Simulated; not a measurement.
Reactions of `Cl[CH2][Al]1[CH]=[CH]1`.

Gas-phase electronic energies from the program, PBE0-D4/def2-TZVP geometries. CBS: MP2 limit from def2 TZ/QZ plus the TZ coupled-cluster correction, frozen cores. This one scheme is used for every species, atoms too. Open shells (•) are unrestricted, without spin–orbit coupling. Spin–orbit coupling would lower the free atoms: a little for Al, C, Cl. Bonds to Ge are less sure, by a few kJ/mol each and by 10 to 20 or more in all where they break to atoms, as the def2 sets lack core-valence functions. Scalar relativity is left out up to krypton. One conformer a species, not always the lowest. Close contacts that the SMILES don't draw, and that count in the energies: Al···Cl 2.78 Å in `Cl[CH2][Al]1[CH]=[CH]1`.

```
                                                            reaction  CCSD(T)/def2-SVP (kcal/mol)
        `Cl[CH2][Al]1[CH]=[CH]1` + H₂ → `[CH3][Al]1[CH]=[CH]1` + HCl                        -26.6
                  `Cl[CH2][Al]1[CH]=[CH]1` → Al• + 3 C• + Cl• + 4 H•                        746.9
     `Cl[CH2][Al]1[CH]=[CH]1` + CH₄ → `[CH3][Al]1[CH]=[CH]1` + `CCl`                         -0.9
       `Cl[CH2][Al]1[CH]=[CH]1` + H–F → `[F][Al]1[CH]=[CH]1` + `CCl`                        -43.5
   `Cl[CH2][Al]1[CH]=[CH]1` + GeH₄ → `[GeH3][Al]1[CH]=[CH]1` + `CCl`                        -10.7
`Cl[CH2][Al]1[CH]=[CH]1` → `[Cl][Al]1[CH]=[CH]1` + `[CH2]` (triplet)                         52.3
      `Cl[CH2][Al]1[CH]=[CH]1` + HCl → `[Cl][Al]1[CH]=[CH]1` + `CCl`                        -38.8
```

Problem. Give the CCSD(T)/CBS values in the same order. (Best estimate.)

Solution. The program gave: -24.1, 788.0, -1.7, -41.4, -11.8, 59.5, -38.4 kcal/mol.

Largest T1 diagnostic: 0.018, for Al•.

Wall-clock times of runs on species here (2 to 9 atoms): CCSD(T)/def2-SVP single point (12 runs), 0.1 to 7.5 s each; PBE0-D4/def2-TZVP relaxation (12 runs), 0.15 to 42 s each; PBE0-D4/def2-TZVP vibrational analysis (12 runs), 0.15 s to 3.7 min each. They ran on 2 threads of various AMD EPYC and Arm Neoverse processors (where recorded). Some hosts were shared with other jobs. The program was a development build.
